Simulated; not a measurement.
**Nudged elastic band run: FH₇O₂Si₂**

Input:

```yaml
crystal:
  periodic: [false, false, false]
  atoms:
    - { symbol: Si, position_ang: [0.010623, 0.955874, 0.818964] }
    - { symbol: O, position_ang: [1.442221, 1.135007, -0.009056] }
    - { symbol: O, position_ang: [-0.528918, -0.574171, 0.695939] }
    - { symbol: Si, position_ang: [-1.238524, -1.948984, 0.132832] }
    - { symbol: H, position_ang: [-0.92304, 1.897449, 0.189456] }
    - { symbol: H, position_ang: [0.238052, 1.25789, 2.241775] }
    - { symbol: H, position_ang: [1.558421, 1.702765, -1.704129] }
    - { symbol: F, position_ang: [1.560565, 1.941094, -2.584143] }
    - { symbol: H, position_ang: [2.228411, 0.718512, 0.312638] }
    - { symbol: H, position_ang: [-1.832131, -2.683361, 1.268897] }
    - { symbol: H, position_ang: [-0.219018, -2.795715, -0.521863] }
    - { symbol: H, position_ang: [-2.296763, -1.606358, -0.841409] }
basis:
  gaussian: { orbitals: def2-SVP }
hamiltonian:
  xc: hf
neb:
  order_check: false
  images: 7
  f_tol: 0.5
  max_iterations: 60
  final_atoms:
    - { symbol: Si, position_ang: [0.00613481, 1.25397451, 1.16777573] }
    - { symbol: O, position_ang: [0.89955027, 0.27264146, -1.72964532] }
    - { symbol: O, position_ang: [-0.50220882, -0.26732018, 0.97478815] }
    - { symbol: Si, position_ang: [-0.83100048, -1.63536724, 0.10554731] }
    - { symbol: H, position_ang: [-0.70510376, 2.19882566, 0.29710033] }
    - { symbol: H, position_ang: [-0.10386882, 1.63450164, 2.58288078] }
    - { symbol: H, position_ang: [1.67655457, 0.58899667, -1.29016389] }
    - { symbol: F, position_ang: [1.57674767, 1.35479079, 0.79389563] }
    - { symbol: H, position_ang: [0.83054993, 0.76767054, -2.53154886] }
    - { symbol: H, position_ang: [-1.63550661, -2.51726939, 0.98030926] }
    - { symbol: H, position_ang: [0.4148813, -2.33603786, -0.25532143] }
    - { symbol: H, position_ang: [-1.62683106, -1.31540461, -1.09571668] }
  initial_path:
    images:
      - { positions_ang: [[0.010623, 0.955874, 0.818964], [1.442221, 1.135007, -0.009056], [-0.528918, -0.574171, 0.695939], [-1.238524, -1.948984, 0.132832], [-0.92304, 1.897449, 0.189456], [0.238052, 1.25789, 2.241775], [1.558421, 1.702765, -1.704129], [1.560565, 1.941094, -2.584143], [2.228411, 0.718512, 0.312638], [-1.832131, -2.683361, 1.268897], [-0.219018, -2.795715, -0.521863], [-2.296763, -1.606358, -0.841409]] }
      - { positions_ang: [[0.00803521, 0.991398, 0.70356966], [1.40509307, 0.98982623, -0.29617997], [-0.55709512, -0.52549914, 0.66524048], [-1.21863388, -1.93375589, 0.16921953], [-0.9542385, 1.8789206, 0.06295292], [0.36392532, 1.25068393, 2.07939979], [1.5566562, 1.72255614, -1.51610626], [1.45688703, 2.11582515, -1.99138099], [2.16933641, 0.53858333, 0.02949243], [-1.90890413, -2.54811173, 1.28493685], [-0.16219249, -2.7887227, -0.2954639], [-2.15897011, -1.69170193, -0.89577956]] }
      - { positions_ang: [[0.00544742, 1.026922, 0.58817533], [1.36796515, 0.84464546, -0.58330393], [-0.58527225, -0.47682727, 0.63454197], [-1.19874377, -1.91852777, 0.20560706], [-0.985437, 1.86039219, -0.06355015], [0.48979864, 1.24347785, 1.91702459], [1.55489139, 1.74234728, -1.32808352], [1.35320906, 2.29055631, -1.39861898], [2.11026183, 0.35865466, -0.25365313], [-1.98567727, -2.41286245, 1.30097671], [-0.10536699, -2.7817304, -0.06906481], [-2.02117722, -1.77704586, -0.95015012]] }
      - { positions_ang: [[0.00285963, 1.062446, 0.47278099], [1.33083722, 0.6994647, -0.8704279], [-0.61344937, -0.42815541, 0.60384345], [-1.17885365, -1.90329966, 0.24199458], [-1.0166355, 1.84186379, -0.19005323], [0.61567197, 1.23627178, 1.75464938], [1.55312659, 1.76213842, -1.14006078], [1.2495311, 2.46528746, -0.80585697], [2.05118724, 0.17872599, -0.5367987], [-2.0624504, -2.27761318, 1.31701656], [-0.04854148, -2.7747381, 0.15733429], [-1.88338434, -1.86238979, -1.00452068]] }
      - { positions_ang: [[0.00027184, 1.09797, 0.35738666], [1.29370929, 0.55428393, -1.15755187], [-0.64162649, -0.37948355, 0.57314494], [-1.15896353, -1.88807155, 0.27838211], [-1.047834, 1.82333539, -0.31655631], [0.74154529, 1.22906571, 1.59227418], [1.55136179, 1.78192956, -0.95203803], [1.14585313, 2.64001862, -0.21309496], [1.99211266, -0.00120268, -0.81994427], [-2.13922354, -2.14236391, 1.33305642], [0.00828402, -2.7677458, 0.38373338], [-1.74559145, -1.94773372, -1.05889124]] }
      - { positions_ang: [[0.00173758, 1.13697113, 0.55998393], [1.19516954, 0.48387331, -1.30057523], [-0.60677208, -0.35144271, 0.67355574], [-1.07697277, -1.82489547, 0.23517341], [-0.96215144, 1.91720795, -0.16314215], [0.53019176, 1.33042469, 1.83992583], [1.58265998, 1.48369634, -1.0365695], [1.25357676, 2.31871166, 0.03865268], [1.70172198, 0.19101562, -1.24784542], [-2.01329431, -2.23609028, 1.24486963], [0.10993334, -2.65981881, 0.22396968], [-1.71590135, -1.78965144, -1.0680976]] }
      - { positions_ang: [[0.00320332, 1.17597226, 0.76258119], [1.09662978, 0.41346269, -1.4435986], [-0.57191766, -0.32340186, 0.77396654], [-0.99498201, -1.76171939, 0.19196471], [-0.87646888, 2.01108052, -0.00972799], [0.31883824, 1.43178368, 2.08757748], [1.61395818, 1.18546311, -1.12110096], [1.3613004, 1.9974047, 0.29040033], [1.41133129, 0.38323393, -1.67574656], [-1.88736507, -2.32981665, 1.15668284], [0.21158266, -2.55189183, 0.06420597], [-1.68621125, -1.63156917, -1.07730396]] }
      - { positions_ang: [[0.00466907, 1.21497339, 0.96517846], [0.99809003, 0.34305208, -1.58662196], [-0.53706324, -0.29536102, 0.87437735], [-0.91299124, -1.69854331, 0.14875601], [-0.79078632, 2.10495309, 0.14368617], [0.10748471, 1.53314266, 2.33522913], [1.64525637, 0.88722989, -1.20563243], [1.46902403, 1.67609774, 0.54214798], [1.12094061, 0.57545224, -2.10364771], [-1.76143584, -2.42354302, 1.06849605], [0.31323198, -2.44396484, -0.09555773], [-1.65652116, -1.47348689, -1.08651032]] }
      - { positions_ang: [[0.00613481, 1.25397451, 1.16777573], [0.89955027, 0.27264146, -1.72964532], [-0.50220882, -0.26732018, 0.97478815], [-0.83100048, -1.63536724, 0.10554731], [-0.70510376, 2.19882566, 0.29710033], [-0.10386882, 1.63450164, 2.58288078], [1.67655457, 0.58899667, -1.29016389], [1.57674767, 1.35479079, 0.79389563], [0.83054993, 0.76767054, -2.53154886], [-1.63550661, -2.51726939, 0.98030926], [0.4148813, -2.33603786, -0.25532143], [-1.62683106, -1.31540461, -1.09571668]] }
```

Run as:

```bash
$ dft run input.yaml --threads 2 --pin off --max-ram 3072MiB --backend cpu --events-out ev --progress --plain --runs-dir out
```

Output, in part (warnings, iteration lines, the closing report on the highest movable image, with atoms numbered from 0):

```
NEB end point (image 0): max|allowed force component| = 2.974e-2 eV/Å (the criterion of neb.relax_end_points is 1.000e-1)
NEB end point (image 8): max|allowed force component| = 2.511e-2 eV/Å (the criterion of neb.relax_end_points is 1.000e-1)
NEB iter   1: max|band force component| = 3.063e2 eV/Å  barrier→ = 51.8375 eV  barrier← = 52.2327 eV  Δτ_max = 0.2000 Å  (269 SCF iters)
NEB iter   2: max|band force component| = 3.975e1 eV/Å  barrier→ = 6.5023 eV  barrier← = 6.8975 eV  Δτ_max = 0.1974 Å  (213 SCF iters)
NEB iter   3: max|band force component| = 2.693e1 eV/Å  barrier→ = 4.1095 eV  barrier← = 4.5046 eV  Δτ_max = 0.1976 Å  (208 SCF iters)
NEB iter   4: max|band force component| = 1.039e1 eV/Å  barrier→ = 1.5181 eV  barrier← = 1.9133 eV  Δτ_max = 0.1939 Å  (206 SCF iters)
NEB iter   5: max|band force component| = 4.338e0 eV/Å  barrier→ = 1.4418 eV  barrier← = 1.8369 eV  Δτ_max = 0.2000 Å  (208 SCF iters)
NEB iter   6: max|band force component| = 2.584e0 eV/Å  barrier→ = 1.3924 eV  barrier← = 1.7875 eV  Δτ_max = 0.1943 Å  (206 SCF iters)
NEB iter   7: max|band force component| = 2.546e0 eV/Å  barrier→ = 1.3694 eV  barrier← = 1.7646 eV  Δτ_max = 0.1023 Å  (215 SCF iters)
NEB iter   8: max|band force component| = 1.172e0 eV/Å  barrier→ = 1.3129 eV  barrier← = 1.7080 eV  Δτ_max = 0.1001 Å  (212 SCF iters)
NEB iter   9: max|band force component| = 1.209e0 eV/Å  barrier→ = 1.2811 eV  barrier← = 1.6762 eV  Δτ_max = 0.0502 Å  (214 SCF iters)
NEB iter  10: max|band force component| = 9.326e-1 eV/Å  barrier→ = 1.1975 eV  barrier← = 1.5926 eV  Δτ_max = 0.1009 Å  (209 SCF iters)
NEB iter  11: max|band force component| = 3.079e0 eV/Å  barrier→ = 1.1524 eV  barrier← = 1.5476 eV  Δτ_max = 0.0499 Å  (215 SCF iters)
NEB iter  12: max|band force component| = 9.051e-1 eV/Å  barrier→ = 1.0003 eV  barrier← = 1.3955 eV  CI = image 4  Δτ_max = 0.1005 Å  (200 SCF iters)
NEB iter  13: max|band force component| = 7.580e-1 eV/Å  barrier→ = 1.2023 eV  barrier← = 1.5975 eV  CI = image 4  Δτ_max = 0.1018 Å  (206 SCF iters)
NEB iter  14: max|band force component| = 7.818e-1 eV/Å  barrier→ = 1.3960 eV  barrier← = 1.7912 eV  CI = image 4  Δτ_max = 0.0501 Å  (213 SCF iters)
NEB iter  15: max|band force component| = 7.826e-1 eV/Å  barrier→ = 1.4463 eV  barrier← = 1.8414 eV  CI = image 4  Δτ_max = 0.1002 Å  (187 SCF iters)
NEB iter  16: max|band force component| = 7.817e-1 eV/Å  barrier→ = 1.4876 eV  barrier← = 1.8828 eV  CI = image 4  Δτ_max = 0.0997 Å  (201 SCF iters)
NEB iter  17: max|band force component| = 5.911e-1 eV/Å  barrier→ = 1.4689 eV  barrier← = 1.8641 eV  CI = image 4  Δτ_max = 0.1007 Å  (210 SCF iters)
NEB iter  18: max|band force component| = 5.740e-1 eV/Å  barrier→ = 1.4278 eV  barrier← = 1.8230 eV  CI = image 4  Δτ_max = 0.0502 Å  (215 SCF iters)
NEB iter  19: max|band force component| = 2.634e-1 eV/Å  barrier→ = 1.4391 eV  barrier← = 1.8343 eV  CI = image 4  Δτ_max = 0.0000 Å  (419 SCF iters)
Total energy: -22607.40439669 eV, -830.8067877292 hartree
Atom 0 at     0.053296     1.144390     0.272836 Å, force     0.143884    -0.109748    -0.128358 eV/Å
Atom 1 at     1.274924     0.673677    -0.989450 Å, force    -0.119853    -0.191461     0.224912 eV/Å
Atom 2 at    -0.578408    -0.383560     0.455781 Å, force    -0.022370     0.054113     0.003919 eV/Å
Atom 3 at    -1.149744    -1.902746     0.285328 Å, force     0.100389    -0.007171    -0.148844 eV/Å
Atom 4 at    -1.022781     1.922075    -0.325705 Å, force    -0.043067     0.010657    -0.007524 eV/Å
Atom 5 at     0.575100     1.396324     1.611713 Å, force     0.026477    -0.000371     0.028762 eV/Å
Atom 6 at     1.646739     1.695147    -0.870739 Å, force     0.064780     0.316661     0.082525 eV/Å
Atom 7 at     1.280687     2.685733    -0.248363 Å, force    -0.061722    -0.109752    -0.090793 eV/Å
Atom 8 at     1.844175    -0.070233    -0.841550 Å, force    -0.006179    -0.009915    -0.076141 eV/Å
Atom 9 at    -2.043512    -2.252697     1.411151 Å, force     0.032072     0.011738    -0.034956 eV/Å
Atom 10 at    -0.008697    -2.851938     0.237751 Å, force    -0.010556    -0.009111     0.104221 eV/Å
Atom 11 at    -1.871880    -2.056170    -0.998852 Å, force    -0.103856     0.044359     0.042278 eV/Å
Dipole moment:     0.232825    -0.556030    -0.089383 e Å
```

It converged. The threshold of 0.5 eV/Å is loose, so the images may lie well off the minimum-energy path. Neighbouring images differ by up to 1.4 eV, so the band resolves the path poorly. The order of the stationary point at the top wasn't checked. The orbitals stay closed-shell, which can raise the energy where a bond breaks towards radicals; this wasn't checked here.

Final band (atoms are numbered from 1 in the order of the input):

```tsv
image	path coordinate (Å)	energy (kJ/mol)	Si1–O2 (Å)	H7–F8 (Å)	Si1–F8 (Å)
0	0.00	0.0	1.66	0.91	3.87
1	1.23	0.4	1.66	0.91	3.94
2	2.46	1.9	1.67	0.91	3.72
3	3.69	7.9	1.67	0.91	3.11
4	4.92	138.9	1.82	1.23	2.04
5	6.23	45.5	2.74	1.77	1.65
6	7.54	-28.3	3.47	2.24	1.61
7	8.85	-36.2	3.39	2.12	1.62
8	10.16	-38.1	3.19	2.22	1.62
```

Run time: 3.2 min on 2 threads of Arm Neoverse V1, with other jobs on the host, peak memory 0.24 GiB.
